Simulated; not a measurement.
The numbers below are computed, except where a source is named.
Neutral protactinium, 91 electrons, occupied as [Rn] 5f2 6d1 7s2 (the NIST ground configuration).

Code: a radial shooting solver on a logarithmic mesh with Libxc functionals. Model: scalar-relativistic Kohn-Sham, BLYP, spin-polarised, spherical densities, finite nucleus; open shells are filled with parallel spins first (spin-orbit coupling, left out, can overturn this in heavy ions); Fermi nuclear charge, rms radius 5.6995 fm.

Energy parts (hartree):
| part | energy |
|---|---|
| total | -27191.8491 |
| kinetic | 31797.7549 |
| electron-nucleus | -68671.3149 |
| Hartree | 10145.4188 |
| exchange-correlation | -463.7079 |

Orbitals (lengths in bohr, moments of r in powers of bohr; <r^-3> diverges for s and p1/2):
| orbital | occ. | eigenvalue (hartree) | <r^-3> |
|---|---|---|---|
| 1s down | 1 | -4148.910 | - |
| 1s up | 1 | -4148.910 | - |
| 2s up | 1 | -772.5895 | - |
| 2s down | 1 | -772.5890 | - |
| 2p up | 3 | -644.7096 | 45350 |
| 2p down | 3 | -644.7092 | 45350 |
| 3s up | 1 | -194.3036 | - |
| 3s down | 1 | -194.2980 | - |
| 3p up | 3 | -158.6822 | 10950 |
| 3p down | 3 | -158.6764 | 10950 |
| 3d up | 5 | -127.1367 | 1229 |
| 3d down | 5 | -127.1320 | 1230 |
| 4s up | 1 | -49.11321 | - |
| 4s down | 1 | -49.10913 | - |
| 4p up | 3 | -37.46479 | 2861 |
| 4p down | 3 | -37.46135 | 2861 |
| 4d up | 5 | -25.52743 | 291.9 |
| 4d down | 5 | -25.52369 | 291.9 |
| 4f up | 7 | -12.80853 | 64.74 |
| 4f down | 7 | -12.80280 | 64.74 |
| 5s up | 1 | -10.80800 | - |
| 5s down | 1 | -10.78799 | - |
| 5p up | 3 | -7.23391 | 664.4 |
| 5p down | 3 | -7.20722 | 666.7 |
| 5d up | 5 | -3.42267 | 54.55 |
| 5d down | 5 | -3.38823 | 54.83 |
| 6s up | 1 | -1.68457 | - |
| 6s down | 1 | -1.64110 | - |
| 6p up | 3 | -0.83008 | 106.4 |
| 6p down | 3 | -0.79008 | 105.3 |
| 7s up | 1 | -0.15322 | - |
| 7s down | 1 | -0.13772 | - |
| 5f up | 2 | -0.09288 | 4.628 |
| 6d up | 1 | -0.08993 | 3.539 |
| 6d down | 0 | -0.06631 | 3.120 |
| 5f down | 0 | -0.05267 | 4.564 |

The highest occupied level is 6d up at -2.447 eV. The spin density at the nucleus is 0.09 e/bohr^3 (1s 0.03, 2s -0.60, 3s -3.13, 4s 3.29, 5s -15.23, 6s 3.28, 7s 12.44). The density falls to 0.001 e/bohr^3 at r = 5.41 bohr. Summed over all electrons, <r^2> = 107.0 bohr^2, which gives a Langevin (diamagnetic) susceptibility term of -84.8 x 10^-6 cm^3/mol. Spin moment in Bohr magnetons: 3. For comparison, the ionisation energy in NIST's Atomic Spectra Database is 5.9 eV (semi-empirical). In exact Kohn-Sham theory the highest level is minus the ionisation energy, but local and semilocal functionals leave it too shallow, through self-interaction and a potential that decays too fast; potentials with the right tail come closer.

Run time: the run behind this needed 0.32 s on one thread (processor not recorded).
